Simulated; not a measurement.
Problem. The mean radii <r> (bohr) of the occupied orbitals of an atom or ion are listed with their occupations. Calculated with a radial shooting solver on a logarithmic mesh with Libxc functionals: scalar-relativistic Kohn-Sham, exchange-only LDA, spin-polarised, spherical densities, finite nucleus; Fermi nuclear charge, rms radius of each element as measured or else 0.836 A^(1/3) + 0.57 fm.

orbital  occ.      <r>
1s up       1  0.01505
1s down     1  0.01505
2s up       1  0.06330
2s down     1  0.06330
2p up       3  0.05801
2p down     3  0.05801
3s up       1   0.1633
3s down     1   0.1633
3p up       3   0.1660
3p down     3   0.1660
3d up       5   0.1506
3d down     5   0.1506
4s up       1   0.3570
4s down     1   0.3570
4p up       3   0.3820
4p down     3   0.3820
4d up       5   0.3990
4d down     5   0.3990
4f up       7   0.4073
4f down     7   0.4072
5s up       1   0.7685
5s down     1   0.7684
5p up       3   0.8707
5p down     3   0.8700
5d up       5    1.077
5d down     5    1.072
6s up       1    1.814
6s down     1    1.802
6p up       3    2.255
6p down     1    2.262

Name the element and its charge. Open shells, if any, are filled with parallel spins first.

Solution. Z = 86, radon, charge +2: Rn2+ in [Hg] 6p4. The 1s radius gives Z: for a bare nucleus <r> = (2 gamma + 1)/(2Z) with gamma = sqrt(1 - (Z/c)^2), 0.01487 bohr for Z = 86, and screening makes it slightly larger (0.01505 here). The occupations add up to 84, and the charge is Z minus that.

Timing: the run behind this took 0.32 s of wall time on one thread of Intel Xeon Platinum 8375C. The host was shared with other jobs, which can slow a run.
